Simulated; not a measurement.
Trial structure: W(O)F3 (intended: SMILES [O]=[W]([F])([F])[F]), every atom displaced at random, sigma 0.30 A.

```xyz
5

W     -0.2752     0.2602     0.1235
O      1.4093     1.1201    -0.8754
F      1.4822    -1.8847     0.9490
F     -1.1128    -0.9438    -0.8072
F     -1.5035     1.4482     0.6101
```
Charge 0, spin multiplicity 2.

### Question
Where does a relaxation with PBE0/def2-TZVP with def2 ECPs, unrestricted take it?

### Answer
After 11 energy evaluations the energy has fallen by 166.3 kcal/mol and the intended bonds are there. Against the start: Newly counted as bonds: W1–F3 (2.89 → 1.85 Å). The end point (Cs): minimum.

Final geometry:
```xyz
5

W      0.0603     0.0558     0.0154
O      1.2391     1.0629    -0.6514
F      1.0581    -1.2852     0.7971
F     -1.1671    -1.0828    -0.8212
F     -1.1903     1.2492     0.6601
```

At the end point <S²> = 0.75. Spin–orbit coupling is left out, which matters for heavy atoms. The multiplicity was held at 2; other spin states were not compared, and one may lie lower. Bonds are judged by distance (1.2 times the sum of covalent radii, 1.32 for bridging hydrogen, 1.5 where pieces are held stiffly; atoms across a flat four-ring of two O, N, S or halogen bridges, and doubly bridged s-block atoms, are not joined).
